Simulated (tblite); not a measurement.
A geometry optimisation, step by step.

Species: C6H9BF3P.
SMILES with atom numbers: `[BH3-:1][P@+:2]1([CH2:3][C:4]#[CH:5])[CH2:6][C@@H:7]1[C:8]([F:9])([F:10])[F:11]` (hydrogens: H12, H13, H14 on B1; H15, H16 on C3; H17 on C5; H18, H19 on C6; H20 on C7)
Bond orders are those of one Lewis drawing.

Computed with GFN2-xTB (tblite), gas phase: L-BFGS steps from a force-field or distance-geometry start until the largest atomic force falls under 0.01 eV/Å. 7 of its 159 geometries are shown.

Step 0: E = -959.6987 eV, largest atomic force 2.505 eV/Å
```
atom  x, y, z in Å  |  force x, y, z in eV/Å
B1     -0.456    2.212    0.471   -0.757   1.675   0.050
P2      0.148    0.447    0.290   -0.703   2.157  -0.297
C3      1.701   -0.069    1.060    0.918  -1.004   0.118
C4      2.564   -0.732    0.079   -0.051   0.113   0.636
C5      3.295   -1.293   -0.688    0.064  -0.054  -0.094
C6     -0.249   -0.332   -1.316    2.192   0.264  -1.184
C7     -0.963   -0.890   -0.137    0.103  -2.048   0.966
C8     -2.432   -0.743    0.068   -0.743  -0.798  -0.768
F9     -3.005    0.294   -0.643    0.624  -1.465   1.470
F10    -3.042   -1.913   -0.431    0.237   1.389   0.674
F11    -2.711   -0.720    1.404   -0.263   0.377  -1.405
H12    -0.405    2.627    1.588    0.077  -0.496   0.157
H13     0.243    2.917   -0.180    0.522  -0.231  -0.205
H14    -1.566    2.371    0.029    0.199  -0.584   0.143
H15     1.417   -0.763    1.887    0.479   0.329  -0.301
H16     2.204    0.840    1.475   -0.426  -0.591  -0.299
H17     3.947   -1.777   -1.367   -0.236   0.162   0.175
H18     0.583   -0.941   -1.781   -1.190   0.456   0.428
H19    -0.699    0.379   -2.007   -0.269  -0.459   0.162
H20    -0.579   -1.902    0.195   -0.777   0.806  -0.426
```

Step 26: E = -960.4694 eV, largest atomic force 0.071 eV/Å
```
atom  x, y, z in Å  |  force x, y, z in eV/Å
B1     -0.482    2.442    0.518    0.001   0.016   0.025
P2      0.081    0.598    0.256   -0.019  -0.002  -0.038
C3      1.653   -0.089    0.989    0.002   0.004  -0.009
C4      2.511   -0.768    0.053    0.038   0.010  -0.002
C5      3.248   -1.318   -0.715   -0.023   0.003   0.011
C6     -0.190   -0.330   -1.288   -0.040  -0.049  -0.009
C7     -0.882   -0.938   -0.070   -0.038  -0.007  -0.033
C8     -2.372   -0.839    0.022   -0.007   0.005  -0.009
F9     -2.870    0.192   -0.664   -0.028   0.020   0.021
F10    -3.001   -1.937   -0.443    0.044  -0.037  -0.009
F11    -2.782   -0.698    1.296   -0.010   0.003  -0.012
H12    -0.427    2.624    1.687    0.045  -0.013   0.032
H13     0.362    3.010   -0.101   -0.023   0.038   0.037
H14    -1.571    2.508    0.062    0.039  -0.012  -0.052
H15     1.371   -0.763    1.805    0.047   0.039   0.036
H16     2.183    0.772    1.409   -0.007  -0.010   0.023
H17     3.912   -1.799   -1.370   -0.035  -0.007  -0.011
H18     0.612   -0.909   -1.730    0.001  -0.002   0.028
H19    -0.839    0.146   -2.013    0.013  -0.023  -0.014
H20    -0.521   -1.894    0.295    0.000   0.023  -0.016
```

Step 53: E = -960.4895 eV, largest atomic force 0.048 eV/Å
```
atom  x, y, z in Å  |  force x, y, z in eV/Å
B1     -0.451    2.457    0.574   -0.001  -0.005  -0.004
P2      0.083    0.631    0.188    0.025  -0.012  -0.008
C3      1.654   -0.005    0.966    0.007   0.006  -0.003
C4      2.486   -0.752    0.060    0.005   0.021  -0.016
C5      3.161   -1.340   -0.735    0.000  -0.016   0.003
C6     -0.183   -0.395   -1.302   -0.010  -0.004   0.001
C7     -0.876   -0.922   -0.046    0.002  -0.025  -0.041
C8     -2.369   -0.864   -0.005    0.005   0.004   0.005
F9     -2.870    0.171   -0.686   -0.005  -0.005   0.016
F10    -2.935   -1.973   -0.526   -0.010   0.017  -0.003
F11    -2.838   -0.769    1.250   -0.006  -0.006   0.005
H12    -0.461    2.492    1.759   -0.015   0.004   0.033
H13     0.447    3.071    0.092    0.025   0.015  -0.007
H14    -1.496    2.618    0.051   -0.029  -0.005  -0.010
H15     1.390   -0.606    1.843    0.002   0.003  -0.012
H16     2.192    0.884    1.311   -0.006   0.012  -0.004
H17     3.775   -1.858   -1.410    0.005  -0.025   0.011
H18     0.620   -1.002   -1.700    0.002   0.036   0.026
H19    -0.832    0.025   -2.061    0.010  -0.007   0.009
H20    -0.504   -1.850    0.376   -0.007  -0.008   0.000
```

Step 79: E = -960.4985 eV, largest atomic force 0.050 eV/Å
```
atom  x, y, z in Å  |  force x, y, z in eV/Å
B1     -0.506    2.452    0.618    0.002   0.012   0.000
P2      0.076    0.647    0.162    0.011   0.024  -0.042
C3      1.688    0.071    0.900   -0.012   0.003   0.005
C4      2.477   -0.777    0.045    0.005  -0.013  -0.002
C5      3.127   -1.471   -0.684    0.007   0.030   0.021
C6     -0.183   -0.385   -1.326    0.006   0.024   0.007
C7     -0.853   -0.927   -0.065   -0.003  -0.017  -0.035
C8     -2.345   -0.866   -0.002   -0.007   0.000   0.015
F9     -2.840    0.242   -0.561    0.001  -0.014  -0.017
F10    -2.935   -1.904   -0.630    0.026  -0.001  -0.026
F11    -2.801   -0.903    1.261    0.019   0.005   0.023
H12    -0.610    2.415    1.801    0.017  -0.013  -0.011
H13     0.427    3.094    0.247   -0.020  -0.018   0.003
H14    -1.511    2.652    0.031    0.030  -0.035   0.001
H15     1.470   -0.430    1.849   -0.019  -0.023   0.000
H16     2.246    0.985    1.126   -0.002   0.014  -0.020
H17     3.734   -2.062   -1.303   -0.034  -0.022   0.005
H18     0.638   -0.975   -1.715   -0.007   0.039   0.009
H19    -0.836    0.010   -2.095   -0.015   0.001   0.038
H20    -0.469   -1.858    0.339   -0.005   0.004   0.025
```

Step 105: E = -960.5149 eV, largest atomic force 0.092 eV/Å
```
atom  x, y, z in Å  |  force x, y, z in eV/Å
B1     -0.587    2.465    0.683   -0.001  -0.007  -0.013
P2      0.100    0.734    0.121    0.052  -0.008  -0.056
C3      1.745    0.204    0.815    0.010  -0.032   0.008
C4      2.400   -0.856    0.092   -0.067   0.052   0.034
C5      2.917   -1.755   -0.506    0.018  -0.053  -0.045
C6     -0.175   -0.249   -1.396    0.004  -0.031  -0.023
C7     -0.742   -0.885   -0.127    0.021   0.043  -0.035
C8     -2.228   -0.935   -0.014    0.005  -0.016   0.020
F9     -2.817    0.197   -0.418    0.012  -0.041  -0.003
F10    -2.768   -1.925   -0.757   -0.013   0.002   0.032
F11    -2.628   -1.156    1.248   -0.056  -0.021   0.019
H12    -0.737    2.307    1.849   -0.015   0.054   0.046
H13     0.316    3.194    0.415   -0.007  -0.049  -0.002
H14    -1.574    2.654    0.063    0.012  -0.017   0.025
H15     1.559   -0.112    1.849    0.025   0.061  -0.010
H16     2.372    1.104    0.839   -0.033  -0.073  -0.022
H17     3.391   -2.538   -1.020   -0.003   0.030   0.012
H18     0.628   -0.791   -1.877    0.049   0.075   0.020
H19    -0.908    0.153   -2.086    0.038  -0.015   0.003
H20    -0.268   -1.798    0.223   -0.051   0.046  -0.010
```

Step 132: E = -960.5335 eV, largest atomic force 0.033 eV/Å
```
atom  x, y, z in Å  |  force x, y, z in eV/Å
B1     -0.633    2.466    0.758   -0.012   0.003  -0.006
P2      0.090    0.760    0.172    0.005   0.002  -0.001
C3      1.787    0.265    0.753   -0.010  -0.005  -0.006
C4      2.305   -0.932    0.144    0.028  -0.013  -0.006
C5      2.726   -1.925   -0.377   -0.019   0.015   0.006
C6     -0.149   -0.125   -1.405   -0.002   0.000  -0.004
C7     -0.689   -0.868   -0.182    0.003   0.001  -0.004
C8     -2.170   -1.001   -0.053   -0.010   0.003  -0.001
F9     -2.831    0.092   -0.444    0.002   0.024  -0.023
F10    -2.655   -2.020   -0.793   -0.019  -0.015  -0.005
F11    -2.549   -1.253    1.211    0.011  -0.008   0.006
H12    -0.750    2.346    1.933    0.008   0.013  -0.001
H13     0.243    3.207    0.438    0.008   0.002   0.015
H14    -1.641    2.614    0.160   -0.002  -0.018   0.017
H15     1.727    0.146    1.840    0.004  -0.001   0.023
H16     2.447    1.112    0.543   -0.005   0.017  -0.005
H17     3.109   -2.793   -0.823    0.012  -0.017   0.000
H18     0.697   -0.581   -1.902   -0.008  -0.006  -0.005
H19    -0.889    0.282   -2.081   -0.009  -0.001  -0.015
H20    -0.180   -1.782    0.105    0.015   0.003   0.014
```

Step 158: E = -960.5361 eV, largest atomic force 0.010 eV/Å
```
atom  x, y, z in Å  |  force x, y, z in eV/Å
B1     -0.633    2.447    0.799   -0.003   0.000   0.001
P2      0.089    0.764    0.150    0.004  -0.002   0.005
C3      1.790    0.281    0.727    0.004   0.001  -0.001
C4      2.307   -0.934    0.155    0.000   0.002  -0.001
C5      2.722   -1.948   -0.330    0.001   0.001   0.005
C6     -0.149   -0.122   -1.428    0.000   0.001   0.001
C7     -0.691   -0.864   -0.206    0.000   0.000   0.006
C8     -2.173   -0.990   -0.078   -0.004   0.004   0.005
F9     -2.828    0.090   -0.518    0.003   0.002  -0.008
F10    -2.658   -2.036   -0.779   -0.004   0.003   0.001
F11    -2.560   -1.189    1.192    0.009  -0.004  -0.001
H12    -0.640    2.310    1.979    0.000  -0.002  -0.002
H13     0.188    3.220    0.417   -0.004   0.000   0.002
H14    -1.695    2.565    0.298   -0.002   0.004  -0.001
H15     1.742    0.199    1.818   -0.003  -0.001  -0.003
H16     2.445    1.125    0.484   -0.001  -0.009  -0.003
H17     3.110   -2.833   -0.738   -0.005   0.005  -0.001
H18     0.698   -0.579   -1.922    0.005  -0.003  -0.003
H19    -0.888    0.281   -2.108   -0.002  -0.001  -0.003
H20    -0.182   -1.777    0.087    0.002  -0.001   0.001
```

Problem. Summarise the path.

Solution. The energy falls by 0.8374 eV from step 0 to step 158; nine tenths of that is first reached at step 18. It falls at every step. The largest force goes from 2.505 to 0.010 eV/Å. Among the bonds B1–P2 changes most, from 1.875 to 1.943 Å; the atoms move by 0.639 Å rms after alignment.

The cost below is that of the whole relaxation. The run took 2.4 s on an Arm Neoverse N1 with one thread, shared host with 64 logical CPUs at a one-minute load of 24.
